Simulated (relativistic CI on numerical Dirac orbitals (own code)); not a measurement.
Calculated levels, Cn CIX

Computed by Dirac-Coulomb-Breit CI, orbitals from a KLI potential per configuration, model QED, unscaled Slater integrals (own radial code, finite nucleus).

Configurations in the expansion (outside the closed core 1s2): 2s2, 2s.2p, 2p2, 2p.3s, 2p.3p, 2s.3s, 2s.3p, 2s.3d, 2s.4s, 2s.4p, 2s.4d, 2s.4f, 2s.5s, 2s.5p, 3s2, 2s.5d, 2s.5f, 2s.5g, 3s.3p, 3p2. Levels of other configurations are missing.

```tsv
No.	Configuration	Term	J	E (eV)	%	Next component (%)	Landé g	jj configuration (%)
1	2s2	1S	0	0.0	98	1 2p2 3P		closed (98)
2	2s.2p	3P°	0	288.1	100			2s 2p1/2 (100)
3	2s.2p	3P°	1	326.2	67	32 1P°	1.195	2s 2p1/2 (100)
4	2p2	3P	0	847.9	66	32 1S		2p1/2^2 (98)
5	2s.2p	3P°	2	11835.0	100		1.399	2s 2p3/2 (100)
6	2s.2p	1P°	1	12005.1	67	32 3P°	1.088	2s 2p3/2 (100)
7	2p2	3P	1	12284.2	100		1.426	2p1/2 2p3/2 (100)
8	2p2	1D	2	12292.3	66	34 3P	1.066	2p1/2 2p3/2 (100)
9	2p2	3P	2	23894.4	66	34 1D	1.244	2p3/2^2 (100)
10	2p2	1S	0	24019.7	67	33 3P		2p3/2^2 (100)
11	2s.3s	3S	1	31675.1	100		1.900	2s 3s (100)
12	2s.3s	1S	0	31758.4	99	1 2p.3p 3P		2s 3s (99)
13	2s.3p	3P°	1	31800.7	65	33 1P°	1.232	2s 3p1/2 (98)
14	2s.3p	3P°	0	31812.9	100			2s 3p1/2 (100)
15	2p.3s	3P°	0	32022.9	100			2p1/2 3s (100)
16	2p.3s	3P°	1	32025.8	65	33 1P°	1.233	2p1/2 3s (98)
17	2p.3p	3D	1	32068.5	74	22 1P	0.565	2p1/2 3p1/2 (100)
18	2p.3p	3P	0	32211.4	66	33 1S		2p1/2 3p1/2 (99)
19	2s.3p	3P°	2	35240.3	100		1.435	2s 3p3/2 (100)
20	2s.3p	1P°	1	35255.9	67	33 3P°	1.152	2s 3p3/2 (100)
21	2s.3d	3D	2	35289.2	62	38 1D	1.038	2s 3d3/2 (100)
22	2s.3d	3D	1	35289.3	100		0.487	2s 3d3/2 (100)
23	2p.3p	3D	2	35556.4	50	33 1D	1.101	2p1/2 3p3/2 (100)
24	2p.3p	3P	1	35560.2	50	30 3S	1.485	2p1/2 3p3/2 (100)
25	2s.3d	3D	3	35995.9	100		1.279	2s 3d5/2 (100)
26	2s.3d	1D	2	36021.6	62	38 3D	1.045	2s 3d5/2 (100)
27	2s.4s	3S	1	42168.7	100		1.915	2s 4s (100)
28	2s.4s	1S	0	42198.3	100			2s 4s (100)
29	2s.4p	3P°	1	42216.1	67	33 1P°	1.246	2s 4p1/2 (100)
30	2s.4p	3P°	0	42219.6	100			2s 4p1/2 (100)
31	2s.4p	1P°	1	43626.6	58	29 3P°	1.163	2s 4p3/2 (88)
32	2s.4p	3P°	2	43632.3	100		1.448	2s 4p3/2 (100)
33	2s.4d	3D	1	43650.9	100		0.507	2s 4d3/2 (100)
34	2s.4d	3D	2	43650.9	61	38 1D	1.050	2s 4d3/2 (100)
35	2p.3s	3P°	2	43684.4	100		1.419	2p3/2 3s (100)
36	2p.3s	1P°	1	43713.6	59	29 3P°	1.081	2p3/2 3s (88)
37	2p.3p	3D	2	43783.1	49	33 1D	1.086	2p3/2 3p1/2 (100)
38	2p.3p	3P	1	43786.3	50	29 3S	1.401	2p3/2 3p1/2 (100)
39	2s.4d	3D	3	43953.9	100		1.293	2s 4d5/2 (100)
40	2s.4f	3F°	3	43963.7	57	43 1F°	1.007	2s 4f5/2 (100)
41	2s.4d	1D	2	43963.7	62	38 3D	1.063	2s 4d5/2 (100)
42	2s.4f	3F°	2	43966.0	100		0.666	2s 4f5/2 (100)
43	2s.4f	3F°	4	44104.1	100		1.215	2s 4f7/2 (100)
44	2s.4f	1F°	3	44106.9	57	43 3F°	1.031	2s 4f7/2 (100)
45	2s.5s	3S	1	46786.2	100		1.920	2s 5s (100)
```

Energies count from the lowest computed level; ° marks odd parity. Filled j subshells are mostly left out of the jj labels.

The mean weight of the leading LS term, summed over parents, in these 45 levels is 80 %, and that of the leading jj configuration (from the same eigenvectors) 99 %, so jj coupling describes them better and the LS labels are nominal.

At this charge energies of transitions that change n are usually good to better than 1 %, and those within a shell (Δn = 0) to a few per cent.

LS names give the leading component of a level, which can be under half, so a name can repeat, a term be missing and a line seem to break the LS rules.

Cost: the run behind this took 3 s on one thread (processor not recorded).
